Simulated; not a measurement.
`C=C[Te][SiH3]` + `[CH3][AlH][CH2][SiH2]F` → `[CH3][AlH][Te][SiH3]` + `C=CC[SiH2]F`  (redistribution)

Computed with an electronic-structure code on PBE0-D4/def2-TZVP structures; ΔE is electronic, products minus reactants. CCSD(T)/CBS adds triple-zeta CCSD(T) − MP2 to the extrapolated MP2 energy (def2 sets, frozen cores). Functionals use def2-TZVPP. def2 core potentials past Kr. For Te outer-core shells are correlated without core-valence functions, which leaves a few kJ/mol of doubt a bond. One conformer a species, not always the lowest.

| level | ΔE (kcal/mol) |
| --- | --- |
| PBE0 | -28.7 |
| SCS-MP2/def2-QZVPP | -27.3 |

(1) What does CCSD(T)/CBS give? (Estimate.)

Largest T1 diagnostic among the species: 0.011.

## Answers

(1) The program gave: -27.4 kcal/mol. The listed levels differ from it by -1.3, 0.1 kcal/mol.

In def2-TZVPP, CCSD(T) changes the Hartree–Fock value by +3.5 kcal/mol (the triples alone add +0.4 kcal/mol) and MP2 changes it by +2.7 kcal/mol. From PBE to PBE0 (25 % exact exchange), in def2-TZVPP and without D4, ΔE moves by −1.8 kcal/mol.

CCSD(T)/CBS has its own doubt, a few kJ/mol and more with outer-core shells, so smaller differences from it don't rank the levels.

Wall-clock times of runs on species here: CCSD(T)/def2-TZVPP single point (4 runs), 2.2 s to 4.6 min each. They ran on 2 to 4 threads of AMD EPYC 7R13 or Arm Neoverse V1 (where recorded), plus one NVIDIA H100 GPU for one of the runs. Some shared hosts and GPUs; development build.
